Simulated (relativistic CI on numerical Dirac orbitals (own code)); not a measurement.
**Energy levels of Rg⁵⁵⁺**

Calculated at this level of theory: Dirac-Coulomb-Breit CI, KLI orbitals optimised for each configuration, QED by a radiative potential, unscaled Slater integrals (own radial code, finite nucleus).

Configurations in the expansion (outside the closed core [Ar] 3d10): 4s2 4p6 4d10 4f10, 4s2 4p6 4d9 4f11, 4s2 4p6 4d8 4f12, 4s2 4p6 4d10 4f9 5s, 4s2 4p5 4d10 4f11, 4s2 4p6 4d10 4f8 5s2, 4s2 4p4 4d10 4f12, 4s 4p6 4d10 4f11, 4s2 4p5 4d9 4f12, 4p6 4d10 4f12, 4s 4p6 4d9 4f12. Levels of other configurations are missing.

The lowest level is 4s2 4p6 4d10 4f10 5I_8, with 48 % of that term; Hund's rules for 4s2 4p6 4d10 4f10 give 5I with J = 8, in agreement.

| No. | Configuration | Term | J | E (cm⁻¹) | % | Next component (%) | Landé g |
| --- | --- | --- | --- | --- | --- | --- | --- |
| 1 | 4s2 4p6 4d10 4f10 | 5I | 8 | 0 | 48 | 40 3K | 1.160 |
| 2 | 4s2 4p6 4d10 4f10 | 3G | 5 | 65628 | 47 | 16 5F | 1.157 |
| 3 | 4s2 4p6 4d10 4f10 | 3D | 2 | 74703 | 29 | 23 3P | 1.160 |
| 4 | 4s2 4p6 4d10 4f10 | 3H | 6 | 114545 | 48 | 25 5G | 1.156 |
| 5 | 4s2 4p6 4d10 4f10 | 3F | 4 | 130108 | 50 | 15 5F | 1.173 |
| 6 | 4s2 4p6 4d10 4f10 | 3F | 4 | 137451 | 38 | 25 1G | 1.128 |
| 7 | 4s2 4p6 4d10 4f10 | 1D | 2 | 193225 | 28 | 24 3P | 1.149 |
| 8 | 4s2 4p6 4d10 4f10 | 5I | 7 | 287369 | 71 | 25 3K | 1.121 |
| 9 | 4s2 4p6 4d10 4f10 | 3P | 0 | 295603 | 55 | 27 1S |  |
| 10 | 4s2 4p6 4d10 4f10 | 5I | 8 | 321222 | 40 | 24 1L | 1.092 |
| 11 | 4s2 4p6 4d10 4f10 | 5F | 5 | 350017 | 37 | 25 3H | 1.135 |
| 12 | 4s2 4p6 4d10 4f10 | 3G | 4 | 351986 | 39 | 26 5F | 1.058 |
| 13 | 4s2 4p6 4d10 4f10 | 5G | 6 | 358661 | 38 | 35 3H | 1.188 |
| 14 | 4s2 4p6 4d10 4f10 | 3L | 9 | 363977 | 79 | 21 3M | 1.080 |
| 15 | 4s2 4p6 4d10 4f10 | 5F | 3 | 364793 | 39 | 32 3D | 1.214 |
| 16 | 4s2 4p6 4d10 4f10 | 3D | 1 | 364928 | 54 | 24 5F | 0.590 |
| 17 | 4s2 4p6 4d10 4f10 | 5S | 2 | 367353 | 36 | 29 3F | 1.346 |
| 18 | 4s2 4p6 4d10 4f10 | 5G | 5 | 389905 | 47 | 21 5F | 1.224 |
| 19 | 4s2 4p6 4d10 4f10 | 3I | 7 | 390276 | 51 | 17 3K | 1.058 |
| 20 | 4s2 4p6 4d10 4f10 | 3M | 10 | 396988 | 81 | 19 1N | 1.071 |
| 21 | 4s2 4p6 4d10 4f10 | 5D | 4 | 403654 | 30 | 23 1G | 1.125 |
| 22 | 4s2 4p6 4d10 4f10 | 3F | 3 | 404281 | 45 | 26 5G | 1.025 |
| 23 | 4s2 4p6 4d10 4f10 | 1I | 6 | 421269 | 33 | 30 3H | 1.025 |
| 24 | 4s2 4p6 4d10 4f10 | 3G | 5 | 427306 | 31 | 26 3H | 1.030 |
| 25 | 4s2 4p6 4d10 4f10 | 5D | 3 | 438469 | 41 | 35 3F | 1.262 |
| 26 | 4s2 4p6 4d10 4f10 | 3H | 4 | 439509 | 35 | 30 1G | 1.011 |
| 27 | 4s2 4p6 4d10 4f10 | 3H | 6 | 439761 | 27 | 24 3I | 1.066 |
| 28 | 4s2 4p6 4d10 4f10 | 1D | 2 | 441067 | 35 | 20 3F | 1.033 |
| 29 | 4s2 4p6 4d10 4f10 | 3K | 8 | 454175 | 41 | 40 1L | 1.040 |
| 30 | 4s2 4p6 4d10 4f10 | 3I | 7 | 475538 | 33 | 33 1K | 1.046 |
| 31 | 4s2 4p6 4d10 4f10 | 5D | 1 | 487418 | 45 | 41 3P | 1.344 |
| 32 | 4s2 4p6 4d10 4f10 | 3F | 2 | 488025 | 54 | 17 3P | 0.911 |
| 33 | 4s2 4p6 4d10 4f10 | 1G | 4 | 489140 | 31 | 28 3H | 0.995 |
| 34 | 4s2 4p6 4d10 4f10 | 3G | 3 | 494842 | 38 | 27 3F | 0.945 |
| 35 | 4s2 4p6 4d10 4f10 | 3H | 5 | 507767 | 44 | 29 3G | 1.041 |
| 36 | 4s2 4p6 4d10 4f10 | 3G | 4 | 579100 | 47 | 19 3F | 1.047 |
| 37 | 4s2 4p6 4d10 4f10 | 3I | 6 | 587982 | 39 | 38 1I | 1.015 |
| 38 | 4s2 4p6 4d10 4f10 | 3F | 3 | 596023 | 52 | 21 3G | 1.047 |
| 39 | 4s2 4p6 4d10 4f10 | 3P | 0 | 600641 | 93 | 7 1S |  |
| 40 | 4s2 4p6 4d10 4f10 | 5I | 6 | 601376 | 64 | 22 3H | 1.076 |
| 41 | 4s2 4p6 4d10 4f10 | 3D | 2 | 615635 | 43 | 24 3F | 1.094 |
| 42 | 4s2 4p6 4d10 4f10 | 3P | 1 | 622699 | 54 | 32 3D | 1.098 |
| 43 | 4s2 4p6 4d10 4f10 | 3H | 5 | 626890 | 45 | 39 1H | 1.016 |
| 44 | 4s2 4p6 4d10 4f10 | 5I | 5 | 640910 | 31 | 25 3G | 1.098 |
| 45 | 4s2 4p6 4d10 4f10 | 3K | 7 | 647651 | 27 | 27 3I | 1.042 |
| 46 | 4s2 4p6 4d10 4f10 | 5I | 4 | 650241 | 29 | 20 1G | 0.984 |
| 47 | 4s2 4p6 4d10 4f10 | 3K | 8 | 651187 | 39 | 36 3M | 1.026 |
| 48 | 4s2 4p6 4d10 4f10 | 5F | 2 | 656912 | 63 | 32 1D | 0.998 |
| 49 | 4s2 4p6 4d10 4f10 | 3G | 3 | 665692 | 38 | 24 5F | 0.993 |
| 50 | 4s2 4p6 4d10 4f10 | 5S | 2 | 680702 | 34 | 23 1D | 1.256 |
| 51 | 4s2 4p6 4d10 4f10 | 3P | 1 | 681781 | 58 | 27 5F | 0.983 |
| 52 | 4s2 4p6 4d10 4f10 | 3M | 9 | 682136 | 79 | 21 3L | 1.022 |
| 53 | 4s2 4p6 4d10 4f10 | 5G | 4 | 685771 | 47 | 25 3F | 1.188 |
| 54 | 4s2 4p6 4d10 4f10 | 3G | 4 | 689828 | 25 | 25 3F | 1.167 |
| 55 | 4s2 4p6 4d10 4f10 | 3K | 6 | 696232 | 45 | 44 3H | 1.005 |
| 56 | 4s2 4p6 4d10 4f10 | 1L | 8 | 698993 | 40 | 38 3L | 1.022 |
| 57 | 4s2 4p6 4d10 4f10 | 3F | 2 | 705982 | 36 | 25 5G | 0.808 |
| 58 | 4s2 4p6 4d10 4f10 | 5D | 3 | 710186 | 33 | 25 3F | 1.217 |
| 59 | 4s2 4p6 4d10 4f10 | 3K | 7 | 713401 | 36 | 28 3L | 0.989 |
| 60 | 4s2 4p6 4d10 4f10 | 3I | 5 | 715110 | 41 | 23 3G | 0.994 |
| 61 | 4s2 4p6 4d10 4f10 | 3P | 0 | 719565 | 74 | 23 5D |  |
| 62 | 4s2 4p6 4d10 4f10 | 3I | 6 | 727878 | 42 | 32 1I | 1.041 |
| 63 | 4s2 4p6 4d10 4f10 | 1N | 10 | 746542 | 81 | 19 3M | 1.009 |
| 64 | 4s2 4p6 4d10 4f10 | 3H | 4 | 747284 | 39 | 38 3F | 1.055 |
| 65 | 4s2 4p6 4d10 4f10 | 3H | 5 | 748506 | 47 | 23 3G | 1.066 |
| 66 | 4s2 4p6 4d10 4f10 | 5D | 2 | 759234 | 54 | 27 3P | 1.376 |
| 67 | 4s2 4p6 4d10 4f10 | 3F | 3 | 766691 | 53 | 31 3G | 1.014 |
| 68 | 4s2 4p6 4d10 4f10 | 3K | 6 | 771782 | 49 | 36 3H | 1.012 |
| 69 | 4s2 4p6 4d10 4f10 | 1L | 8 | 778555 | 53 | 36 3K | 1.026 |
| 70 | 4s2 4p6 4d10 4f10 | 3G | 4 | 780744 | 39 | 39 3H | 0.936 |

Energies count from the lowest computed level.

The mean weight of the leading LS term, summed over parents, in these 70 levels is 45 %, and that of the leading jj configuration (from the same eigenvectors) 96 %, so jj coupling describes them better and the LS labels are nominal.

At this charge energies of transitions that change n are usually good to better than 1 %, and those within a shell (Δn = 0) to a few per cent.

LS names give the leading component of a level, which can be under half, so a name can repeat, a term be missing and a line seem to break the LS rules.

Time and hardware: the calculation behind this needed 1.5 s on one thread (processor not recorded).
